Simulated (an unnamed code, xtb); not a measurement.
PBE against CCSD(T) for [SiH5]−, multiplicity 1. Each level is taken at its own relaxed geometries (xtb for GFN2-xTB; the unnamed code for the rest; where no basis is named, def2-TZVPD; correlated levels with the program's default frozen cores; DFT functionals carry a dispersion term only where D3 is named).

The structure compared is the lowest at CCSD(T) among those that both levels reach and that pass the checks made (modes over 15 cm⁻¹, clear bonding, no singlet with degenerate open orbitals and, where defined, T1 under 0.022 for singlets or 0.03 for open shells and <S²> within 0.1 of the pure value). Its geometry at CCSD(T):

```xyz
6

Si     0.0000     0.0000     0.0000
H      0.9566     0.0132    -1.1922
H      0.8857     1.1441     0.7233
H     -1.2138     0.9292     0.0168
H     -0.8858    -1.1439    -0.7234
H      0.2573    -0.9425     1.1756
```
Charge -1, spin multiplicity 1.

```tsv
quantity	GFN2-xTB	HF	PBE	MP2	CCSD(T)	PBE − CCSD(T)
C4v saddle (square pyramidal; mode on H atoms) above the D3h minimum (kcal/mol)	2.0	3.3	1.9	2.6	2.4	-0.5
shortest Si–H bond (Å)	1.491	1.518	1.544	1.523	1.529	+0.015
longest Si–H bond (Å)	1.642	1.623	1.631	1.612	1.618	+0.014
highest mode (cm⁻¹)	1896	2076	1890	2036	1987	-96
harmonic zero-point energy (kcal/mol)	19.69	22.81	20.78	22.42	21.94	-1.16
```

Energy differences are electronic, without zero-point terms. The ab initio and DFT runs are restricted. Only some starts were tried; other isomers or loose complexes may lie lower. Modes are matched by rank, not by symmetry. 

CCSD(T) is a level with limits of its own, so these are differences from it and not errors. Differences are taken before rounding.
Bonds are judged by distance (1.2 times the sum of covalent radii, 1.32 for bridging hydrogen, 1.5 where pieces are held stiffly; atoms across a flat four-ring of two O, N, S or halogen bridges, and doubly bridged s-block atoms, are not joined).
